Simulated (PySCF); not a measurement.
**⁷⁷Se chemical shifts**

[PySCF: PBE0/pcSseg-1 with gauge-including orbitals; coordinates at the PBE0-D3(BJ)/def2-SVP level; equivalent nuclei averaged; gas phase; one conformer; no relativistic terms]

Shieldings were converted by a linear fit to measured shifts: ⁷⁷Se: δ = 1608.59 − 0.904σ (rms 51.4 ppm, 20 shifts vs Me2Se, solution or neat liquid). Occasional misses reach two or three times the rms, and more in compound classes unlike the fitted ones.

(1) Give the ⁷⁷Se shifts of `C=C(C)CC[SeH]`, `C=C[C@H]([SeH])CC`.

(2) Match the shifts 2384, 253, 137, -39, -399 ppm to `C[C@@H]1CCC[Se]1`, `CCCCC=[Se]`, `[SeH]CC1CCC1`, `CC/C=C\[Se]C`, `C#C[P@@H](=[Se])c1ccccc1`.

Answers

(1) 
```tsv
compound	environment	δ (ppm)
C=C(C)CC[SeH]	selenium bonded to C, H	12
C=C[C@H]([SeH])CC	selenium bonded to C, H	116
```

(2) 2384: CCCCC=[Se] (selenium bonded to C); 253: C[C@@H]1CCC[Se]1 (selenium bonded to 2 C, in a 5-membered ring); 137: CC/C=C\[Se]C (selenium bonded to 2 C); -39: [SeH]CC1CCC1 (selenium bonded to C, H); -399: C#C[P@@H](=[Se])c1ccccc1 (selenium bonded to P).

Relativistic effects, spin–orbit coupling among them, are left out; they matter for the fourth-row atoms present and their neighbours.

Run times: 7 timed runs behind this (PBE0/pcSseg-1 NMR shielding; inputs of 16 to 17 atoms) took 22 to 65 s of wall time each (median 24 s), on one thread of Arm Neoverse V2 (where recorded). Some hosts were shared with other jobs, which can slow a run.
